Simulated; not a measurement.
One change: `[F][Zn][CH2][SeH]` becomes `F[CH2][Zn][F]`.

PBE0-D4/def2-TZVP geometries, multiplicity 1. Each molecule was computed in one conformer, which needn't be the lowest.

Scalar relativity is left out up to krypton.

```csv
property,`[F][Zn][CH2][SeH]`
LUMO energy (PBE0/def2-TZVPP) / eV,-0.99
HOMO–LUMO gap (ωB97M-V/def2-TZVPP) / eV,9.57
zero-point energy (PBE0-D4/def2-TZVP) / kJ/mol,96.1
HOMO–LUMO gap (PBE0/def2-TZVPP) / eV,5.78
LUMO energy (B3LYP/def2-TZVPP) / eV,-1.32
"ideal-gas entropy at 298 K and 1 bar (rigid rotor, harmonic PBE0-D4/def2-TZVP) / J/(mol·K)",347
```

**Question.** What does the change do to each property? (An estimate is asked.)

**Answer.** Computed: 
```
                                                                                  property  `F[CH2][Zn][F]`  shift
                                                        LUMO energy (PBE0/def2-TZVPP) / eV            -0.79   0.20
                                                   HOMO–LUMO gap (ωB97M-V/def2-TZVPP) / eV            11.39   1.82
                                            zero-point energy (PBE0-D4/def2-TZVP) / kJ/mol             81.6  -14.5
                                                      HOMO–LUMO gap (PBE0/def2-TZVPP) / eV             7.61   1.83
                                                       LUMO energy (B3LYP/def2-TZVPP) / eV            -1.15   0.17
ideal-gas entropy at 298 K and 1 bar (rigid rotor, harmonic PBE0-D4/def2-TZVP) / J/(mol·K)              312    -35
```

With PBE0 the HOMO falls by 1.63 eV and the LUMO rises by 0.20 eV, so the gap widens by about 1.83 eV. PBE moves the HOMO by -1.46 eV and ωB97M-V by -1.71 eV. The zero-point energy changes by -14.5 kJ/mol with -3 modes.

B3LYP here is the variant with VWN-RPA as its local correlation; programs differ in this.

Spin–orbit coupling is left out; it splits and shifts lone-pair levels of the heavy atoms by tenths of an eV.

Positive LUMOs are unbound, so they and the gaps depend on the basis.

Wall-clock times of runs on species here (6 to 7 atoms): PBE0-D4/def2-TZVPP single point (2 runs), 3 to 3.1 s each; B97M-V/def2-TZVPP single point (2 runs), 6 to 12 s each; wB97M-V/def2-TZVPP single point (2 runs), 11 to 12 s each; PBE0-D4/def2-TZVP relaxation (2 runs), 23 to 33 s each; PBE0-D4/def2-TZVP vibrational analysis (2 runs), 56 s to 2.5 min each. They ran on 2 to 4 threads of Arm Neoverse V1 (where recorded). Some hosts were shared, and the program was a development build.
